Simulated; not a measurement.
```yaml
crystal:
  periodic: [false, false, false]
  atoms:
    - {symbol: Zn, position_ang: [-0.241431, 0.847794, -0.535312]}
    - {symbol: Zn, position_ang: [0.369590, -1.300441, 0.821985]}
    - {symbol: Br, position_ang: [1.316247, -0.499340, -1.720267]}
    - {symbol: Br, position_ang: [-2.173074, -0.468221, -0.119626]}
    - {symbol: Br, position_ang: [0.728669, 1.420209, 1.553220]}
basis:
  gaussian: {orbitals: def2-TZVP, initial_orbitals: start.molden}
magnetization: {spin_polarized: true, initial_magnetization: 1}
hamiltonian: {xc: {name: wB97X-V}}
scf: {omitted_lower_state_checks: [starts]}
output: {orbitals: {seedname: orbitals}}
```

The file start.molden holds the orbitals of an earlier run on this structure, at another level or in another basis.

```sh
$ dft run in.yaml --threads 4 --pin off --events-out ev --progress --plain --max-ram 4787MiB
```

(1) Does this run fit into the memory that it is given?

Results:

(1) No. It has 240 basis functions, and the program plans for 6 GiB where 5 GiB are given.

Time and hardware: the wB97X-V/def2-TZVP single point behind this (5 atoms in its input) lasted 2.1 s of wall time on 4 threads of Arm Neoverse V1. The host was shared, and the program was a development build.
